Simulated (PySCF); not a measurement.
C6H17SSi2 (SMILES [CH2][Si](C)(C)S[Si](C)(C)C), doublet, at a GFN2-xTB geometry. Base run: DF-SCAN/def2-SV(P) in PySCF.

Input for PySCF:
```python
from pyscf import gto, scf, dft

mol = gto.M(
    atom='''
C    -2.986651   -0.896041   -0.835426
Si   -1.851069   -0.013250    0.308032
C    -2.506991    1.635213    0.994670
C    -1.284760   -1.154137    1.719586
S    -0.188107    0.587350   -1.035214
Si    1.741789   -0.046743   -0.263485
C     2.127276    0.861854    1.368499
C     2.959295    0.496949   -1.618817
C     1.820452   -1.937052   -0.032336
H    -3.516062   -0.381007   -1.617494
H    -3.031125   -1.969553   -0.895449
H    -2.770784    2.304276    0.181933
H    -3.392723    1.482012    1.603247
H    -1.763537    2.140462    1.605513
H    -0.466845   -0.732376    2.294538
H    -0.964724   -2.118082    1.339167
H    -2.110203   -1.328911    2.401962
H     1.444312    0.582153    2.165012
H     3.134310    0.637684    1.707001
H     2.053785    1.937677    1.238232
H     2.762537   -0.023008   -2.551084
H     2.874903    1.560847   -1.816247
H     3.985181    0.289844   -1.329828
H     1.273781   -2.451784   -0.816835
H     2.849762   -2.280589   -0.067687
H     1.405339   -2.248054    0.920728
''',
    basis='def2-sv(p)',
    charge=0,
    spin=1,
    verbose=4,
)

mf = dft.UKS(mol)
mf.xc = 'scan'
mf = mf.density_fit(auxbasis='def2-universal-jkfit')
mf.kernel()
mf.analyze()
```

Variants of this job, named by their change:

```
change                                ΔE vs base (mEh)  grid points  electrons on the grid                outcome
------------------------------------  ----------------  -----------  ---------------------  ---------------------
base                                             0.000       308688               96.99991              converged
grids.prune = dft.gen_grid.sg1_prune            -0.219       130432               97.00046              converged
grids.becke_scheme = stratmann                  -0.004       308688               96.99990              converged
grids.level = 5                                      -            -                      -  cut at the time limit
grids.level = 2                                  2.754       194176               97.00019              converged
grids.prune = off                                0.000       496760               96.99990              converged
grids.radi_method = delley                      12.820       331584               96.99991              converged
```

Open shells are given as the SCF converged; they aren't shown to be the lowest states, and a large step between rows can be another state.
